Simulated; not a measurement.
Reactions of `BN[SiH](O)F`.

Calculated with an electronic-structure code (gas phase, PBE0-D4/def2-TZVP geometries, no zero-point term in ΔE). CCSD(T)/CBS adds triple-zeta CCSD(T) − MP2 to the extrapolated MP2 energy (def2 sets, frozen cores). This one scheme is used for every species. Functionals use def2-TZVPP. B3LYP here is the variant with VWN-RPA as its local correlation; programs differ in this. No spin–orbit coupling; open shells (•) take unrestricted orbitals. For Ga outer-core shells are correlated without core-valence functions, which leaves a few kJ/mol of doubt a bond. Scalar relativity is left out up to krypton. One conformer a species, not always the lowest. Close contacts that the SMILES don't draw, and that count in the energies: O···B 1.68 Å in `BCO`.

```
                                                                                 reaction  B3LYP-D4 (eV)  r2SCAN-D4 (eV)  MP2/CBS(def2) (eV)
                             `BN[SiH](O)F` + `[CH3][GaH2]` → `BN[SiH2]F` + `O[CH2][GaH2]`           2.43            2.53                2.59
`BN[SiH](O)F` + `[SiH3][SiH]([SiH3])[SiH3]` → `B[SiH]([SiH3])[SiH3]` + `O[SiH](F)N[SiH3]`           1.13            1.12                1.08
                                                `BN[SiH](O)F` + H₂O → `O[SiH](O)F` + `BN`          -0.61           -0.64               -0.56
                                                `BN[SiH](O)F` + H–F → `BN[SiH](F)F` + H₂O          -0.42           -0.42               -0.40
                                                           `BN[SiH](O)F` → `OB(F)N[SiH3]`           0.04            0.03                0.18
                                                   `BN[SiH](O)F` + H₂ → `BN[SiH2]O` + H–F           1.49            1.56                1.49
                                             `BN[SiH](O)F` + CH₃OH → `BCO` + `N[SiH](O)F`           1.45            1.31                1.36
          `BN[SiH](O)F` + `OC(F)[SiH2][SiH3]` → `O[C@@H](F)[Si@H](O)F` + `BN[SiH2][SiH3]`           0.25            0.26                0.28
                              `BN[SiH](O)F` + `FCSC[SiH3]` → `BCSCF` + `O[SiH](F)N[SiH3]`           0.77            0.76                0.74
                                              `BN[SiH](O)F` → `[BH2]`• + `[NH][SiH](O)F`•           6.44            6.32                6.88
```

(1) Give the CCSD(T)/CBS values in the same order. (Estimate.)

Largest T1 diagnostic: 0.015, for `B[SiH]([SiH3])[SiH3]`.

## Answers

(1) The program gave: 2.51, 1.08, -0.56, -0.42, 0.12, 1.46, 1.38, 0.28, 0.75, 6.62 eV.

Wall-clock times of runs on species here (2 to 14 atoms): PBE0-D4/def2-TZVPP single point (25 runs), 0.05 to 10 s each on 2 to 4 threads; B3LYP-D4/def2-TZVPP single point (25 runs), 0.1 to 11 s each on 2 to 4 threads; r2SCAN-D4/def2-TZVPP single point (25 runs), 0.2 to 12 s each on 2 to 4 threads; PBE0-D4/def2-TZVP relaxation (25 runs), 0.15 s to 3.2 min each on 2 to 4 threads; CCSD(T)/def2-TZVPP single point (25 runs), 0.1 s to 13 min each on 2 to 4 threads, plus one NVIDIA H100 GPU for 3 of the runs; PBE0-D4/def2-TZVP vibrational analysis (21 runs), 0.15 s to 4 min each on 2 to 4 threads. They ran on various AMD EPYC, Arm Neoverse and Intel Xeon processors (where recorded). Some hosts and some GPUs were shared with other jobs. The program was a development build.
